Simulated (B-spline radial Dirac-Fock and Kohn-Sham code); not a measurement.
**What relativity does to the binding energies of Fr⁴⁹⁺**

System: Fr⁴⁹⁺, configuration [Kr] 4d2.

Both columns are ΔSCF binding energies of the configuration average from a radial B-spline solver: non-relativistic Hartree-Fock with a point nucleus, and Dirac-Fock with a finite nucleus and the Coulomb interaction alone, averaged over the two j levels with weights 2j+1.

```csv
shell,Hartree-Fock (eV),Dirac-Fock (eV),shift (eV),shift (%)
1s,92484.9,104286.9,+11801.96,+12.76
2s,18028.9,21270.3,+3241.41,+17.98
2p,17471.0,18592.4,+1121.41,+6.42
3s,6258.4,7124.2,+865.76,+13.83
3p,5997.4,6340.6,+343.27,+5.72
3d,5520.9,5513.9,-7.02,-0.13
4s,2993.7,3292.5,+298.74,+9.98
4p,2866.1,2991.6,+125.45,+4.38
4d,2667.0,2677.9,+10.91,+0.41
```

Relativity binds 1s, 2s, 2p, 3s, 3p, 4s, 4p, 4d more strongly, among those listed most of all 2s in relative terms, and 3d more weakly, because the contracted s and p shells screen the nucleus better.

Values without a named source are computed, but for edge energies of neutral atoms, which are taken from tables.
